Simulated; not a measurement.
The numbers below are computed, except where a source is named.
Bk76+, configuration [Ar] 3d3. Code: a radial shooting solver on a logarithmic mesh with Libxc functionals. Model: Dirac Kohn-Sham, BLYP, spin-unpolarised, spherical densities, finite nucleus; open shells fill j = l - 1/2 first; Fermi nuclear charge, rms radius 5.82 fm (estimated from 0.836 A^(1/3) + 0.57 fm).

Unscreened Slater integrals over Kohn-Sham orbitals (hartree). Large and small components are both included. Empty in this configuration: 3d5/2.

\begin{tabular}{lr}
integral & value \\ \hline
F0(3d3/2,3d3/2) & 7.7100 \\
F2(3d3/2,3d3/2) & 3.9406 \\
F0(3d3/2,3p3/2) & 6.9587 \\
F2(3d3/2,3p3/2) & 3.2254 \\
G1(3d3/2,3p3/2) & 3.2074 \\
G3(3d3/2,3p3/2) & 2.1771 \\
F0(3d3/2,3p1/2) & 7.4980 \\
G1(3d3/2,3p1/2) & 4.1038 \\
F0(3d3/2,3s1/2) & 7.2003 \\
G2(3d3/2,3s1/2) & 2.8568 \\
F0(3d3/2,3d5/2) & 7.5479 \\
F2(3d3/2,3d5/2) & 3.8834 \\
G2(3d3/2,3d5/2) & 3.7417 \\
G4(3d3/2,3d5/2) & 2.4226 \\
F0(3p3/2,3p3/2) & 6.5311 \\
F2(3p3/2,3p3/2) & 3.2160 \\
F0(3p3/2,3p1/2) & 6.9362 \\
G2(3p3/2,3p1/2) & 3.1353 \\
F0(3p3/2,3s1/2) & 6.7082 \\
G1(3p3/2,3s1/2) & 4.2793 \\
F0(3p3/2,3d5/2) & 6.8417 \\
F2(3p3/2,3d5/2) & 3.2484 \\
G1(3p3/2,3d5/2) & 3.3274 \\
G3(3p3/2,3d5/2) & 2.2609 \\
F0(3p1/2,3p1/2) & 7.4723 \\
F0(3p1/2,3s1/2) & 7.1632 \\
G1(3p1/2,3s1/2) & 4.3249 \\
F0(3p1/2,3d5/2) & 7.3485 \\
G3(3p1/2,3d5/2) & 2.6363 \\
F0(3s1/2,3s1/2) & 6.9228 \\
F0(3s1/2,3d5/2) & 7.0730 \\
G2(3s1/2,3d5/2) & 2.9190 \\
F0(3d5/2,3d5/2) & 7.3997 \\
F2(3d5/2,3d5/2) & 3.8425 \\
F4(3d5/2,3d5/2) & 2.4901 \\
\end{tabular}

The run behind this took 0.07 s (wall time) on one thread (processor not recorded).
